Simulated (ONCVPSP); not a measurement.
Plane-wave convergence, ONCV potential for Ac (Z = 89)

ONCVPSP 4.0.1 input, shortened (lines: element, Z, core and valence counts, functional; n l f; lmax; l rc ep ncon nbas qcut; lloc lpopt rc5 dvloc0; l nproj debl; icmod fcfact rcfact), PBE, scalar-relativistic:

```
  Ac 89.00   13    4        4      upf
    1    0    2.00
    2    0    2.00
    2    1    6.00
    3    0    2.00
    3    1    6.00
    3    2   10.00
    4    0    2.00
    4    1    6.00
    4    2   10.00
    4    3   14.00
    5    0    2.00
    5    1    6.00
    5    2   10.00
    6    0    2.00
    6    1    6.00
    6    2    1.00
    7    0    2.00
    3
    0    2.40    0.00    5    9    5.10
    1    2.15    0.00    4    7    3.40
    2    3.65    0.00    4    8    3.70
    3    2.80    0.19    4    7    4.10
    4    5    1.95    4.00
    0    2    0.70
    1    2    3.40
    2    2    2.20
    3    2    0.70
    3    5.25    1.45
```

In the f channel the program set the typed energies aside and used 0.001, 0.701 Ha.

For each optimised wave give the share of its norm inside rc, the residual kinetic energy above qcut (Ha) and the cutoffs (Ha) for errors of 10, 1, 0.1 and 0.01 mHa per electron.

```json
{"wave": "6s", "norm inside rc": "0.931", "residual KE": "3.4e-05", "10 mHa": "8.1", "1 mHa": "10.3", "0.1 mHa": "12.0", "0.01 mHa": "28.6"}
{"wave": "7s", "norm inside rc": "0.063", "residual KE": "1.5e-05", "10 mHa": "6.5", "1 mHa": "9.3", "0.1 mHa": "11.4", "0.01 mHa": "14.5"}
{"wave": "6p", "norm inside rc": "0.647", "residual KE": "9.2e-03", "10 mHa": "5.4", "1 mHa": "25.7", "0.1 mHa": "32.1", "0.01 mHa": "42.9"}
{"wave": "p projector 2", "norm inside rc": "0.139", "residual KE": "6.3e-02", "10 mHa": "10.0", "1 mHa": "33.1", "0.1 mHa": "41.0", "0.01 mHa": "45.8"}
{"wave": "6d", "norm inside rc": "0.606", "residual KE": "2.0e-07", "10 mHa": "2.7", "1 mHa": "3.9", "0.1 mHa": "4.9", "0.01 mHa": "5.7"}
{"wave": "d projector 2", "norm inside rc": "0.245", "residual KE": "1.7e-04", "10 mHa": "4.2", "1 mHa": "5.3", "0.1 mHa": "7.9", "0.01 mHa": "14.3"}
{"wave": "f projector 1", "norm inside rc": "0.773", "residual KE": "2.7e-02", "10 mHa": "13.3", "1 mHa": "25.0", "0.1 mHa": "69.3", "0.01 mHa": "not reached"}
{"wave": "f projector 2", "norm inside rc": "0.118", "residual KE": "3.3e-02", "10 mHa": "9.9", "1 mHa": "24.7", "0.1 mHa": "31.6", "0.01 mHa": "34.8"}
```

The occupied waves need 26 Ha and 32 Ha for 1 and 0.1 mHa. 1 of 4 tests not solved or not reliable.

Run time: the ONCVPSP run behind this took 6.1 s of wall time on one thread (processor not recorded).
